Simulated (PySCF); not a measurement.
Molecular orbitals of SiAt

r²SCAN at R = 2.544 Å; PySCF, scalar-relativistic core potentials, basis sets Si def2-TZVPP, At def2-TZVPP with ECP60. State: ²Π (doublet), unpaired electrons π ↑. Only the outer orbitals are listed, counted within each symmetry, core potentials removing the inner ones.

| spin | orbital | occ. | ε (eV) | on Si (%) | main shells (%) |
| --- | --- | --- | --- | --- | --- |
| α | 7σ | 1 | -19.99 | 4 | 96 At s |
| α | 8σ | 1 | -12.02 | 78 | 77 Si s, 18 At p |
| α | 9σ | 1 | -7.38 | 49 | 51 At p, 29 Si p, 18 Si s |
| α | 4π | 1 | -7.24 | 12 | 87 At p, 11 Si p |
| α | 4π | 1 | -7.22 | 19 | 81 At p, 17 Si p |
| α | 5π | 1 | -4.49 | 82 | 82 Si p, 17 At p |
| α | 5π | 0 | -3.86 | 87 | 87 Si p, 11 At p |
| α | 10σ | 0 | -1.45 | 70 | 67 Si p, 28 At p |
| α | 11σ | 0 | 3.02 | 71 | 41 Si p, 33 At d, 26 Si s |
| β | 7σ | 1 | -19.95 | 4 | 96 At s |
| β | 8σ | 1 | -11.32 | 70 | 69 Si s, 25 At p |
| β | 4π | 1 | -7.22 | 12 | 88 At p, 10 Si p |
| β | 9σ | 1 | -7.11 | 54 | 46 At p, 28 Si p, 25 Si s |
| β | 4π | 1 | -6.92 | 7 | 93 At p |
| β | 5π | 0 | -3.69 | 87 | 87 Si p, 10 At p |
| β | 5π | 0 | -2.40 | 91 | 91 Si p |
| β | 10σ | 0 | -1.11 | 70 | 64 Si p, 26 At p |

Task: Which are the highest filled and the lowest empty level, where do they sit, and how wide is the gap?

Result: Highest filled α 5π at -4.49 eV (in %: 82 Si p, 17 At p); lowest empty α 5π at -3.86 eV (in %: 87 Si p, 11 At p); the gap at r²SCAN is 0.63 eV. Both belong to one degenerate shell, split only by its one-sided filling, so this is no excitation gap.

| Property | Result |
| --- | --- |
| bond order (Mayer) | 1.41 |
| ⟨S²⟩ | 0.760 |
| charge on Si (Mulliken, basis-dependent) | 0.09 |
| charge on Si (Löwdin, basis-dependent) | -0.14 |
| dipole moment (positive dipole means Si(−)At(+)) | -0.15 D |

Spin–orbit coupling is left out, which matters for elements this heavy, above all for dissociation energies. The state is the lowest determinant that a PBE0 search found; another state may lie lower at other levels.
